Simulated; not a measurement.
Species: Tm II. Configuration: [Kr] 4d10 4f13 5s1 5p6 6s1 5f1 (not the ground configuration). Method: non-relativistic Kohn-Sham, PBE, spin-polarised, spherical densities, point nucleus; open shells are filled with parallel spins first (spin-orbit coupling, left out, can overturn this in heavy ions); relativity is left out, which matters for an element this heavy; computed with a radial shooting solver on a logarithmic mesh with Libxc functionals.

Radial electron density D(r) = 4 pi r^2 rho(r):

r (bohr)  D(r) (e/bohr)    spin D(r)
0.001012          2.622      0.00114
0.001197          3.577      0.00155
0.001416          4.856      0.00211
0.001674          6.557      0.00284
0.001965          8.674      0.00375
0.002324          11.55      0.00498
0.00275           15.24      0.00655
0.003227          19.66      0.00842
0.003817          25.36       0.0108
0.004515          32.24       0.0136
0.005341          40.28       0.0167
0.006268          48.86       0.0199
0.007415          58.47       0.0232
0.008771          68.07       0.0258
0.01029           76.40       0.0272
0.01218           83.30       0.0267
0.0144            87.37       0.0237
0.01704           88.12       0.0180
0.01999           86.06       0.0108
0.02365           82.46      0.00345
0.02798           79.96  -0.00000572
0.03283           81.28      0.00419
0.03884           88.29       0.0190
0.04595           100.2       0.0423
0.05435           112.9       0.0646
0.06378           120.2       0.0716
0.07545           118.7       0.0547
0.08925           108.9       0.0224
0.1047            98.83      0.00950
0.1239            95.91       0.0557
0.1466            102.3        0.172
0.1734            108.8        0.311
0.2035            103.5        0.416
0.2407            83.75        0.526
0.2847            61.77        0.759
0.3341            52.71         1.15
0.3952            57.08         1.55
0.4675            62.88         1.65
0.5531            58.30         1.40
0.649             44.87         1.15
0.7678            29.55         1.18
0.9082            19.14         1.45
1.066             13.97         1.60
1.261             10.74         1.41
1.491             7.739        0.941
1.764             4.790        0.523
2.07              2.617        0.357
2.449             1.304        0.380
2.897            0.7378        0.445
3.4              0.5122        0.437
4.022            0.3601        0.347
4.758            0.2453        0.244
5.628            0.1827        0.183
6.604            0.1623        0.162
7.813            0.1441        0.144
9.242            0.1035        0.103
10.85           0.05848       0.0585
12.83           0.02448       0.0245
15.18          0.007303      0.00730
17.95          0.001397      0.00140
21.07         0.0001783     0.000178

D(r) has 4 maxima, at r = 0.0162, 0.0675, 0.178, 0.479 bohr, and minima at 0.0289, 0.119, 0.340 bohr, inside which lie 1.95, 11.41, 29.90 electrons.

Run time: the run behind this took 0.28 s of wall time on one thread (processor not recorded).
